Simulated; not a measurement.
The structure below was handed to an optimiser as a first guess. O4W, start arrangement: linear chain, atoms in the order O-O-O-O-W.

```xyz
5

O      0.0000     0.0000    -3.2111
O      0.0000     0.0000    -1.6055
O      0.0000     0.0000     0.0000
O      0.0000     0.0000     1.6055
W      0.0000     0.0000     3.2111
```
Charge 0, spin multiplicity 1.

Problem. Describe the outcome of relaxing it with PBE0-D3(BJ)/def2-TZVP with def2 ECPs, restricted.

Solution. After 15 energy evaluations the energy has fallen by 404.7 kJ/mol and it ends as a complex of O2W + O2 (closest contact O2···O3 3.0 Å). Against the start: Newly counted as bonds: O1–O2 (1.61 → 1.19 Å), O3–O4 (1.61 → 1.27 Å). The end point (C∞v): not converged to a minimum (a soft mode at 36i cm⁻¹ is left).

Final geometry:
```xyz
5

O     -0.0016     0.0012    -3.6150
O      0.0018    -0.0016    -2.4216
O      0.0002     0.0003     0.6027
O     -0.0001     0.0002     1.8680
W     -0.0003     0.0000     3.5658
```

Another start of this set ends 1232.4 kJ/mol lower at this level (three-dimensional, 5 bonds (2 O with 1 neighbour, 2 O with 2 neighbours, 1 W with 4 neighbours); C2v). This linear structure has bending modes that are not degenerate, as happens for one component of a Π or Δ state; one real determinant describes such a state only in part, and the triplet of the same configuration is expected lower. Spin–orbit coupling is left out, which matters for heavy atoms. The multiplicity was held at 1; other spin states were not compared, and one may lie lower. Distances between the pieces and their soft modes are only loosely converged. Bonds are judged by distance (1.2 times the sum of covalent radii, 1.32 for bridging hydrogen, 1.5 where pieces are held stiffly; atoms across a flat four-ring of two O, N, S or halogen bridges, and doubly bridged s-block atoms, are not joined).
